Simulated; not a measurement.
Values are calculated unless marked as measured or tabulated.
Species: neutral tantalum. Configuration: [Xe] 4f14 5d3 6s2. Level of theory: scalar-relativistic Kohn-Sham, BP86, spin-polarised, spherical densities, point nucleus; open shells are filled with parallel spins first (spin-orbit coupling, left out, can overturn this in heavy ions) (a radial shooting solver on a logarithmic mesh with Libxc functionals).

Normalised radial functions P(r) = r R(r), r in bohr:

r         5d down    6p up
0.001307   0.0000   0.0006
0.0018     0.0000   0.0010
0.002458   0.0000   0.0017
0.003386   0.0001   0.0029
0.004662   0.0002   0.0049
0.006421   0.0006   0.0082
0.008842   0.0014   0.0134
0.01218    0.0032   0.0212
0.01664    0.0070   0.0317
0.02291    0.0153   0.0446
0.03155    0.0316   0.0562
0.04345    0.0611   0.0585
0.05983    0.1065   0.0404
0.0824     0.1604  -0.0045
0.1126     0.1927  -0.0598
0.155      0.1537  -0.0834
0.2135     0.0054  -0.0280
0.294     -0.1978   0.0799
0.4049    -0.2931   0.1214
0.5575    -0.1459   0.0141
0.7678     0.1902  -0.1548
1.049      0.5138  -0.2110
1.445      0.6772  -0.0743
1.989      0.6429   0.1855
2.74       0.4973   0.4185
3.773      0.3254   0.5077
5.195      0.1728   0.4264
7.098      0.0703   0.2558
9.775      0.0199   0.1095
13.46      0.0037   0.0321

5d down (empty): eigenvalue -2.695 eV, 2 radial nodes at r = 0.215, 0.649 bohr, <r> = 2.36 bohr, 90 % of the charge inside 3.95 bohr. 6p up (empty): eigenvalue -1.661 eV, 4 radial nodes at r = 0.0803, 0.233, 0.573, 1.60 bohr, <r> = 4.68 bohr, 90 % of the charge inside 7.15 bohr.

The calculation behind this took 0.38 s of wall time on one thread (processor not recorded).
